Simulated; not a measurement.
Values are calculated unless marked as measured or tabulated.
Species: the phosphorus ion P3+. Configuration: [Ne] 3s(up 1, down 0) 3p1 (not the ground configuration).

Level of theory: scalar-relativistic Kohn-Sham, PBE, spin-polarised, spherical densities, point nucleus; open shells are filled with parallel spins first (a radial shooting solver on a logarithmic mesh with Libxc functionals).

Energy parts (eV):
part                      energy
total                  -9236.548
kinetic                 9267.892
electron-nucleus      -21570.462
Hartree                 3666.293
exchange-correlation    -600.271

Orbitals (lengths in bohr, moments of r in powers of bohr; <r^-3> diverges for s and p1/2):
orbital	occ.	eigenvalue (eV)	<r>	<r^4>	<r^-3>
1s up	1	-2125.102	0.1036	0.0005399	-
1s down	1	-2124.717	0.1036	0.0005397	-
2s up	1	-213.6321	0.5185	0.1878	-
2s down	1	-213.0748	0.5179	0.1857	-
2p up	3	-164.2654	0.4833	0.1872	63.84
2p down	3	-163.6534	0.4823	0.1836	63.92
3s up	1	-47.6297	1.656	15.02	-
3p up	1	-37.2284	1.813	22.82	6.707

The highest occupied level is 3p up at -37.228 eV. Summed over all electrons, <r^2> = 9.332 bohr^2, which gives a Langevin (diamagnetic) susceptibility term of -7.39 x 10^-6 cm^3/mol.

Run time: the calculation behind this took 0.09 s on one thread (processor not recorded).
